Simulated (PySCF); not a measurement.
Dipole response of Db⁷⁸⁺ (dubnium, charge +78)

[Ar] 3d9, 2D determinant. Computed with PySCF 2.14 in an uncontracted even-tempered set (16 s from 27 bohr⁻², ratio 2.5; 13 p from 36 bohr⁻², ratio 2.5; 7 d from 36 bohr⁻², ratio 2.5; 4 f from 140 bohr⁻², ratio 2.7; 3 g from 210 bohr⁻², ratio 2.7), with the spin-free X2C one-electron Hamiltonian (Gaussian nucleus). Coupled (time-dependent) response in atomic units; α is the mean over directions.

| method | mean α (bohr³) | α xx, yy, zz | C₆ (like pair) | S(−4) |
| --- | --- | --- | --- | --- |
| UHF | 0.0002899 | 0.0003170, 0.0003170, 0.0002358 | 1.325e-05 | 2.738e-08 |
| PBE0 | 0.0002910 | 0.0003183, 0.0003183, 0.0002366 | 1.329e-05 | 2.832e-08 |

S(−4) is the Cauchy moment in α(ω) = α(0) + S(−4) ω² + …

Spin-orbit coupling is absent.

α(iu) at UHF:

```csv
u (hartree),α(iu) (bohr³)
0,0.0002899
20.0,0.0002803
40.0,0.0002614
80.0,0.0002282
120,0.0002016
160,0.0001775
200,0.0001555
300,0.0001111
400,8.056e-05
600,4.608e-05
1000,2.012e-05
```

A single London oscillator, α(iu) = α/(1 + u²/ω²), gives C₆ = (3/4) ω α². Matching the computed C₆ needs ω = 4 × 1.325e-05 / (3 × 0.0002899²) = 210 hartree.

For an ion, C₆ is the dispersion term alone; charge-induced terms of lower order in 1/R come first.

The components differ because the open shell of this determinant is not spherical; for a pure term their mean is the scalar polarisability.

Spin-orbit coupling, absent here, splits the open shell strongly.
